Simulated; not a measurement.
Values are calculated unless marked as measured or tabulated.
Valence configurations of At II. Level of theory: Dirac Kohn-Sham, PBE, spin-unpolarised, spherical densities, point nucleus; open shells fill j = l - 1/2 first (a radial shooting solver on a logarithmic mesh with Libxc functionals). Energies are relative to [Hg] 6p4; eigenvalues in eV.

[
 {"valence": "[Hg] 6p4", "E (eV)": "0.000", "e(4f5/2)": "-205.71", "e(4f7/2)": "-199.22", "e(5d3/2)": "-50.152", "e(5d5/2)": "-46.236", "e(6p1/2)": "-16.615"},
 {"valence": "[Xe] 4f14 5d9.5 6s2 6p4.5", "E (eV)": "16.924", "e(4f5/2)": "-209.18", "e(4f7/2)": "-202.68", "e(5d3/2)": "-52.713", "e(5d5/2)": "-48.723", "e(6p1/2)": "-17.479"},
 {"valence": "[Xe] 4f14 5d9.5 6s1 6p5.5", "E (eV)": "31.671", "e(4f5/2)": "-211.15", "e(4f7/2)": "-204.66", "e(5d3/2)": "-54.507", "e(5d5/2)": "-50.493", "e(6p1/2)": "-18.406"},
 {"valence": "[Xe] 4f14 5d9 6s1.5 6p5.5", "E (eV)": "42.335", "e(4f5/2)": "-213.63", "e(4f7/2)": "-207.13", "e(5d3/2)": "-56.134", "e(5d5/2)": "-52.059", "e(6p1/2)": "-18.783"},
 {"valence": "[Xe] 4f12 5d10 6s2 6p6", "E (eV)": "413.02", "e(4f5/2)": "-250.44", "e(4f7/2)": "-243.60", "e(5d3/2)": "-65.212", "e(5d5/2)": "-60.585", "e(6p1/2)": "-20.346"},
 {"valence": "[Xe] 4f14 5d10 6s1.5 6p4.5", "E (eV)": "7.078", "e(4f5/2)": "-206.73", "e(4f7/2)": "-200.23", "e(5d3/2)": "-51.082", "e(5d5/2)": "-47.154", "e(6p1/2)": "-17.100"},
 {"valence": "[Xe] 4f14 5d10 6s0.5 6p5.5", "E (eV)": "21.502", "e(4f5/2)": "-208.71", "e(4f7/2)": "-202.21", "e(5d3/2)": "-52.885", "e(5d5/2)": "-48.932", "e(6p1/2)": "-18.029"},
 {"valence": "[Xe] 4f14 5d9 6s2 6p5", "E (eV)": "34.758", "e(4f5/2)": "-212.65", "e(4f7/2)": "-206.15", "e(5d3/2)": "-55.250", "e(5d5/2)": "-51.187", "e(6p1/2)": "-18.327"},
 {"valence": "[Xe] 4f13.5 5d9.5 6s1 6p6", "E (eV)": "129.18", "e(4f5/2)": "-222.13", "e(4f7/2)": "-215.55", "e(5d3/2)": "-58.191", "e(5d5/2)": "-54.000", "e(6p1/2)": "-19.316"},
 {"valence": "[Xe] 4f13.5 5d10 6s2 6p4.5", "E (eV)": "95.494", "e(4f5/2)": "-216.68", "e(4f7/2)": "-210.10", "e(5d3/2)": "-53.856", "e(5d5/2)": "-49.763", "e(6p1/2)": "-17.557"}
]

NIST lists [Hg] 6p4 as the ground configuration; this level of theory agrees among the configurations tried. The energies are those of spherical spin-averaged densities, not of single terms.

Time and hardware: 10 timed runs behind this took 0.15 to 0.16 s of wall time each (median 0.15 s), on one thread (processor not recorded).
